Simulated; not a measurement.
**Question.** Name a neutral molecule of B, C, F, Si and H with LUMO energy (PBE/def2-TZVPP) between -2.45 and -2.15 eV and HOMO–LUMO gap (B3LYP/def2-TZVPP) between 6.00 and 6.30 eV (PBE0-D4/def2-TZVP geometry).

**Answer.** `CB(F)[SiH2]F` (-2.34 eV, 6.25 eV); `B[SiH2]C(B)F` (-2.41 eV, 6.10 eV); `BC(C)(F)[SiH3]` (-2.27 eV, 6.10 eV); `FB([SiH3])C[SiH3]` (-2.30 eV, 6.23 eV). Other molecules can fit too; these were computed, each in one conformer that needn't be the lowest.

B3LYP here is the variant with VWN-RPA as its local correlation; programs differ in this.

Wall times of runs on species here: PBE0-D4/def2-TZVP vibrational analysis (2 runs), 74 s to 3.5 min each. They ran on 4 threads of AMD EPYC 9R45 or Arm Neoverse V1. Shared hosts; development build.
